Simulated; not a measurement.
Consider the ligand exchange at the Sn–C bond: `C#[C][SnH2][CH3]` + `CCO` → `CC[O][SnH2][CH3]` + `C#C`.

Isolated molecules relaxed with PBE0-D4/def2-TZVP; ΔE leaves out vibrations. CCSD(T)/CBS adds triple-zeta CCSD(T) − MP2 to the extrapolated MP2 energy (def2 sets, frozen cores). This one scheme is used for every species. Functionals use def2-TZVPP. B3LYP here is the variant with VWN-RPA as its local correlation; programs differ in this. Elements past krypton have def2 core potentials. For Sn outer-core shells are correlated without core-valence functions, which leaves a few kJ/mol of doubt a bond. One conformer a species, not always the lowest.

`C#[C][SnH2][CH3]`:

```xyz
10

C     2.385    0.176   -1.481
C     1.573   -0.032   -0.613
Sn    0.139   -0.379    0.865
C    -1.745    0.271    0.106
H     3.106    0.359   -2.245
H     0.144   -2.051    1.203
H     0.604    0.505    2.248
H    -1.695    1.332   -0.133
H    -2.527    0.107    0.848
H    -1.986   -0.288   -0.798
```

`CCO`:

Cartesian coordinates in Å:
```
C -0.169 -0.510 -0.738
C -0.267 0.251 0.566
O 0.994 0.507 1.149
H -1.163 -0.733 -1.134
H 0.366 -1.452 -0.594
H 0.364 0.073 -1.495
H -0.817 -0.336 1.306
H -0.825 1.186 0.417
H 1.517 1.014 0.523
```

`CC[O][SnH2][CH3]`:

Z-matrix (Å, degrees):
```
C
C 1 1.511
H 1 1.092 2 110.3
H 1 1.093 2 110.8 3 120.3
H 1 1.092 2 110.3 3 -119.5
O 2 1.406 1 109.2 3 59.7
H 2 1.102 1 109.4 3 -178.5
H 2 1.102 1 109.4 3 -62.0
Sn 6 1.972 2 119.7 1 180.0
C 9 2.124 6 103.1 2 -179.9
H 9 1.714 6 107.0 2 59.4
H 9 1.714 6 107.0 2 -59.1
H 10 1.090 9 110.7 6 -179.3
H 10 1.090 9 109.2 6 -59.0
H 10 1.090 9 109.3 6 60.4
```

`C#C`:

```xyz
4

C    -0.416    0.053   -0.427
C     0.416   -0.053    0.427
H    -1.155    0.148   -1.188
H     1.155   -0.148    1.188
```

```tsv
level	ΔE (kJ/mol)
r2SCAN-D4	-4.5
PBE	0.1
PBE0	4.8
B3LYP	-3.4
MP2/def2-TZVPP	4.7
CCSD/def2-TZVPP	4.5
HF/def2-QZVPP	0.8
CCSD/CBS(def2)	-3.4
```

**Question.** What does CCSD(T)/CBS give? (Best estimate.)

**Answer.** Computed: -3.8 kJ/mol. The listed levels differ from it by -0.7, 3.9, 8.6, 0.4, 8.5, 8.3, 4.6, 0.4 kJ/mol.

Largest T1 diagnostic among the species: 0.013.

The D4 term adds −3.3 kJ/mol with B3LYP and −2.0 kJ/mol with PBE0; it sums over pairs of atoms, weighted by their polarisabilities, and B3LYP, whose exchange is more repulsive, gets the larger term. From PBE to PBE0 (25 % exact exchange), in def2-TZVPP and without D4, ΔE moves by +4.7 kJ/mol.

CCSD(T)/CBS has its own doubt, a few kJ/mol and more with outer-core shells, so smaller differences from it don't rank the levels.

Wall times of runs on species here (4 to 15 atoms): PBE0-D4/def2-TZVPP single point (4 runs), 0.4 to 16 s each on 2 to 4 threads, plus one NVIDIA H100 GPU for one of the runs; PBE0-D4/def2-TZVP relaxation (4 runs), 2.4 to 60 s each on 2 to 4 threads, plus one NVIDIA H100 GPU for one of the runs; MP2/def2-QZVPP single point (3 runs), 5.5 to 15 s each on 2 to 4 threads, plus one NVIDIA H100 GPU for one of the runs; PBE0-D4/def2-TZVP vibrational analysis (3 runs), 6 to 63 s each on 2 to 4 threads. They ran on AMD EPYC 7R13 or AMD EPYC 9R45 (where recorded). Some hosts and some GPUs were shared, so the times are rough. The program was a development build.
